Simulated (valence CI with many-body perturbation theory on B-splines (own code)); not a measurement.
## Energy levels of Cn63+

Computed by valence CI with perturbative core correlation (CI+MBPT): three valence electrons over a frozen Dirac-Fock core [Kr] 4d10, a basis of 8 s, 8 p, 9 d, 9 f, 6 g, 3 h, 2 i functions for each j, with the one-electron correlation potential Σ1, the two-electron term Σ2, the three-electron term Σ3, Breit, model QED; selected CI, second order for the rest, scaled by the run's own slope (own B-spline code, finite nucleus).

The last digits are not significant, and no measured levels were compared; by estimate large intervals hold to a few tenths of a per cent, small ones and those within an open d or f shell to about a per cent. Core correlation moves these levels by up to 12000 cm⁻¹, and in measured spectra 5 to 20 % of such shifts remained as error; rates that hang on mixing are uncertain with them. Only levels of the ground parity were solved; by the run's estimate the other parity begins above the list, which can be wrong where configurations are misplaced. The start configuration was taken from a lighter ion of the sequence.

Levels 1 to 41 of 41, with energies above the lowest level, (4f5/2^3) J=9/2. "Leading %" is the weight of the configuration and term that name the level; weights of strongly mixed levels are sums over their largest components and can fall short. In the jj column 3d3/2^4 stands for four electrons in 3d with j = 3/2. Lifetimes count E1, E2, E3, M1 and M2 decay at the calculated energies, and are blank where another channel may lead or the interval is too uncertain; long ones can be off by a factor of two.

| No. | Configuration | Term | J | E (cm⁻¹) | Leading % | g | Lifetime | Leading jj |
| --- | --- | --- | --- | --- | --- | --- | --- | --- |
| 1 | 4f³ | ⁴I° | 9/2 | 0 | 54 | 0.821 |  | 4f5/2^3 (99 %) |
| 2 | 4f³ | ²D° | 3/2 | 82423 | 46 | 0.816 |  | 4f5/2^3 (99 %) |
| 3 | 4f³ | ²F° | 5/2 | 136940 | 40 | 0.816 | 25.2 ms | 4f5/2^3 (99 %) |
| 4 | 4f³ | ⁴I° | 11/2 | 341840 | 84 | 0.975 | 902 ns | 4f5/2^2 4f7/2 (100 %) |
| 5 | 4f³ | ²G° | 9/2 | 382420 | 35 | 0.983 | 1.56 μs | 4f5/2^2 4f7/2 (99 %) |
| 6 | 4f³ | ²K° | 13/2 | 414230 | 61 | 0.986 | 242 μs | 4f5/2^2 4f7/2 (98 %) |
| 7 | 4f³ | ⁴F° | 5/2 | 415920 | 62 | 1.000 | 1.60 μs | 4f5/2^2 4f7/2 (100 %) |
| 8 | 4f³ | ⁴S° | 3/2 | 419220 | 33 | 1.226 | 1.69 μs | 4f5/2^2 4f7/2 (99 %) |
| 9 | 4f³ | ²G° | 7/2 | 419240 | 54 | 0.977 | 5.58 μs | 4f5/2^2 4f7/2 (100 %) |
| 10 | 4f³ | ²L° | 15/2 | 450610 | 54 | 0.999 | 3.28 ms | 4f5/2^2 4f7/2 (98 %) |
| 11 | 4f³ | ⁴G° | 7/2 | 459520 | 55 | 1.063 | 1.30 μs | 4f5/2^2 4f7/2 (99 %) |
| 12 | 4f³ | ⁴D° | 5/2 | 480020 | 38 | 1.068 | 1.41 μs | 4f5/2^2 4f7/2 (99 %) |
| 13 | 4f³ | ⁴D° | 1/2 | 480600 | 67 | 0.208 | 2.03 μs | 4f5/2^2 4f7/2 (100 %) |
| 14 | 4f³ | ⁴D° | 3/2 | 481370 | 42 | 1.028 | 3.90 μs | 4f5/2^2 4f7/2 (99 %) |
| 15 | 4f³ | ²I° | 11/2 | 483270 | 45 | 1.024 | 35.4 μs | 4f5/2^2 4f7/2 (99 %) |
| 16 | 4f³ | ²H° | 9/2 | 518760 | 40 | 1.044 | 66.7 μs | 4f5/2^2 4f7/2 (96 %) |
| 17 | 4f³ | ²F° | 7/2 | 648410 | 45 | 1.169 | 9.43 μs | 4f5/2^2 4f7/2 (93 %) |
| 18 | 4f³ | ⁴I° | 13/2 | 713840 | 75 | 1.057 | 581 ns | 4f5/2 4f7/2^2 (98 %) |
| 19 | 4f³ | ²H° | 9/2 | 758330 | 41 | 1.064 | 710 ns | 4f5/2 4f7/2^2 (99 %) |
| 20 | 4f³ | ⁴I° | 15/2 | 769210 | 45 | 1.069 | 1.27 μs | 4f5/2 4f7/2^2 (96 %) |
| 21 | 4f³ | ²H° | 11/2 | 770390 | 62 | 1.097 | 1.24 μs | 4f5/2 4f7/2^2 (98 %) |
| 22 | 4f³ | ⁴F° | 7/2 | 773660 | 52 | 1.072 | 766 ns | 4f5/2 4f7/2^2 (99 %) |
| 23 | 4f³ | ⁴S° | 3/2 | 785670 | 42 | 1.294 | 758 ns | 4f5/2 4f7/2^2 (99 %) |
| 24 | 4f³ | ²D° | 5/2 | 810760 | 66 | 1.161 | 1.22 μs | 4f5/2 4f7/2^2 (99 %) |
| 25 | 4f³ | ⁴G° | 9/2 | 810850 | 54 | 1.113 | 789 ns | 4f5/2 4f7/2^2 (98 %) |
| 26 | 4f³ | ²P° | 1/2 | 831500 | 67 | 0.432 | 1.21 μs | 4f5/2 4f7/2^2 (100 %) |
| 27 | 4f³ | ²I° | 11/2 | 832830 | 39 | 1.069 | 1.43 μs | 4f5/2 4f7/2^2 (99 %) |
| 28 | 4f³ | ²I° | 13/2 | 836260 | 83 | 1.043 | 2.17 μs | 4f5/2 4f7/2^2 (100 %) |
| 29 | 4f³ | ²L° | 17/2 | 845180 | 100 | 1.048 | 2.38 μs | 4f5/2 4f7/2^2 (100 %) |
| 30 | 4f³ | ²D° | 3/2 | 855550 | 45 | 0.994 | 686 ns | 4f5/2 4f7/2^2 (99 %) |
| 31 | 4f³ | ²F° | 5/2 | 869150 | 46 | 0.960 | 581 ns | 4f5/2 4f7/2^2 (99 %) |
| 32 | 4f³ | ⁴D° | 7/2 | 884680 | 46 | 1.217 | 1.03 μs | 4f5/2 4f7/2^2 (94 %) |
| 33 | 4f³ | ²G° | 9/2 | 917620 | 69 | 1.050 |  | 4f5/2 4f7/2^2 (97 %) |
| 34 | 4f³ | ²G° | 7/2 | 949260 | 48 | 1.028 | 1.73 μs | 4f5/2 4f7/2^2 (97 %) |
| 35 | 4f³ | ²F° | 5/2 | 1048800 | 70 | 0.939 | 1.16 μs | 4f5/2 4f7/2^2 (92 %) |
| 36 | 4f³ | ⁴I° | 15/2 | 1106900 | 46 | 1.107 | 585 ns | 4f7/2^3 (98 %) |
| 37 | 4f³ | ²G° | 9/2 | 1146700 | 49 | 1.122 | 568 ns | 4f7/2^3 (99 %) |
| 38 | 4f³ | ²H° | 11/2 | 1174800 | 50 | 1.123 | 565 ns | 4f7/2^3 (98 %) |
| 39 | 4f³ | ²D° | 3/2 | 1181400 | 43 | 1.110 | 553 ns | 4f7/2^3 (100 %) |
| 40 | 4f³ | ²D° | 5/2 | 1268100 | 42 | 1.063 | 553 ns | 4f7/2^3 (92 %) |
| 41 | 4f³ | ²F° | 7/2 | 1311900 | 60 | 1.114 | 445 ns | 4f7/2^3 (96 %) |

The ionisation energy to 4f² ³H4 of the next ion comes out as 4156.4 eV. All 41 levels together are meant to be complete up to 1364400 cm⁻¹.

Run time: the run behind this took 84 s of wall time on one thread of Intel Xeon at 2.3 GHz. The host was shared, so the time is rough.
